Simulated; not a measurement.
Relaxation path of H4O2Si3 (drawn as O/[SiH]=[Si]1\O[SiH2]1). Calculation: PBE0/def2-TZVP, restricted.

SMILES: O/[SiH]=[Si]1\O[SiH2]1
```xyz
9

O      2.9989     0.1885    -0.3360
Si    -2.1630    -0.0373    -0.0183
O     -1.4121     0.5437    -1.5117
Si    -0.2560     0.0473    -0.1388
Si     1.6054    -0.2036     0.6241
H      2.8828     0.5426    -1.2771
H     -2.7406     1.0417     0.7967
H     -2.6906    -1.4052    -0.1301
H      1.7752    -0.7179     1.9911
```
Charge 0, spin multiplicity 1.

Energy above the end point at the optimiser's evaluations (trial steps that it rejected included):

(evaluation, kcal/mol): (1, 88.60); (5, 40.53); (9, 32.71); (13, 27.31); (17, 26.88); (21, 24.52); (24, 16.37); (28, 13.36); (32, 4.75); (36, 0.60); (40, 0.08); (44, 0.00)

Distances along the way (Å):

```json
[
 {"evaluation": "1", "Si2–Si4": "1.91", "Si2–Si5": "3.83"},
 {"evaluation": "9", "Si2–Si4": "2.23", "Si2–Si5": "4.26"},
 {"evaluation": "18", "Si2–Si4": "2.24", "Si2–Si5": "3.59"},
 {"evaluation": "26", "Si2–Si4": "2.45", "Si2–Si5": "2.53"},
 {"evaluation": "35", "Si2–Si4": "2.85", "Si2–Si5": "2.35"},
 {"evaluation": "44", "Si2–Si4": "2.86", "Si2–Si5": "2.35"}
]
```

Outcome: it rearranges (lost Si2–Si4; formed Si2–Si5); minimum (C1). Another start of this set ends 49.6 kcal/mol lower at this level (bonds 4 H–Si, 4 O–Si, 1 Si–Si; C2v).
